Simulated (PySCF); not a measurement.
NICS in isomers of C6H10N2.

Definitions: NICS(0) = −σiso at the ring centroid; NICS(1) = −σiso and NICS(1)zz = −σzz at ±1 Å along the ring normal z. Level: GIAO PBE0/pcSseg-1 (PySCF, non-relativistic, gas phase) on the GFN2-xTB geometries, one conformer each. Atom numbers follow the mapped SMILES.

Question: Order these rings by mean NICS(1)zz, lowest (most negative) first (ppm).
A. ring N4–C5–C6–N7–C8 in `[CH3:1][CH:2]([CH3:3])[n:4]1[cH:5][cH:6][n:7][cH:8]1`
B. ring N2–C3–C4–C5–C8 in `[CH3:1][n:2]1[cH:3][cH:4][c:5]([CH2:6][NH2:7])[cH:8]1`
C. ring C3–C4–C5–N6–C8 in `[CH3:1][NH:2][c:3]1[cH:4][cH:5][n:6]([CH3:7])[cH:8]1`
D. ring C3–C4–C5–N6–C7–C8 in `[N:1]#[C:2][CH:3]1[CH2:4][CH2:5][NH:6][CH2:7][CH2:8]1`

Answer: A (-30.1), B (-28.1), C (-25.6), D (3.0).

| SMILES | ring | NICS(0) | NICS(1) | NICS(1)zz | HOMA | rms pucker (Å) | ring atoms with four or more neighbours |
| --- | --- | --- | --- | --- | --- | --- | --- |
| CC(C)n1ccnc1 | 5-membered ring with 2 N; formal bonds all aromatic | -13.0 | -11.1 | -30.1 | 0.92 | 0.00 | 0 |
| Cn1ccc(CN)c1 | 5-membered ring with N; formal bonds all aromatic | -13.4 | -10.7 | -28.1 | 0.91 | 0.00 | 0 |
| CNc1ccn(C)c1 | 5-membered ring with N; formal bonds all aromatic | -13.7 | -9.9 | -25.6 | 0.91 | 0.00 | 0 |
| N#CC1CCNCC1 | 6-membered ring with N; formal bonds all single | -1.6 | -2.1 | 3.0 | – | 0.23 | 5 |

NICS(0) gives another order. The isotropic NICS(1) gives the same order. HOMA uses Krygowski's 1993 parameters; it is left out where a ring has a four-coordinate atom, a triple bond, no multiple bond or a kind of bond without parameters. NICS(1) and NICS(1)zz are means over the two faces.

Run times: 4 timed runs behind this (PBE0/pcSseg-1 NMR shielding; inputs of 18 atoms) took 25 to 42 s of wall time each, on one thread of various Arm Neoverse and Intel Xeon processors (where recorded). Some hosts were shared, so the times are rough.
